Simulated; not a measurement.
Results of a calculation; reference values are marked as such.
Species: Rf. Configuration: [Rn] 5f14 6d2 7s2 (the NIST ground configuration). Level of theory: scalar-relativistic Kohn-Sham, LDA (Slater exchange, VWN5 correlation), spin-polarised, spherical densities, finite nucleus; open shells are filled with parallel spins first (spin-orbit coupling, left out, can overturn this in heavy ions); Fermi nuclear charge, rms radius 5.95 fm (estimated from 0.836 A^(1/3) + 0.57 fm); hard spherical wall at 12 bohr (a radial shooting solver on a logarithmic mesh with Libxc functionals).

Normalised radial functions P(r) = r R(r), r in bohr:

r	7p up
0.002413	0.0035
0.003322	0.0056
0.004575	0.0089
0.006301	0.0139
0.008677	0.0209
0.01205	0.0301
0.01659	0.0395
0.02284	0.0455
0.03146	0.0407
0.04332	0.0176
0.05966	-0.0230
0.08282	-0.0589
0.1141	-0.0465
0.1571	0.0259
0.2163	0.0849
0.2979	0.0292
0.4102	-0.0958
0.5649	-0.0986
0.7842	0.0732
1.08	0.2037
1.487	0.1288
2.048	-0.1113
2.82	-0.3636
3.884	-0.4930
5.392	-0.4427
7.425	-0.2699
10.23	-0.0842

7p up (empty): eigenvalue -1.349 eV, 5 radial nodes at r = 0.0503, 0.142, 0.321, 0.695, 1.79 bohr, <r> = 4.94 bohr, 90 % of the charge inside 7.33 bohr.

The run behind this took 0.41 s of wall time on one thread (processor not recorded).
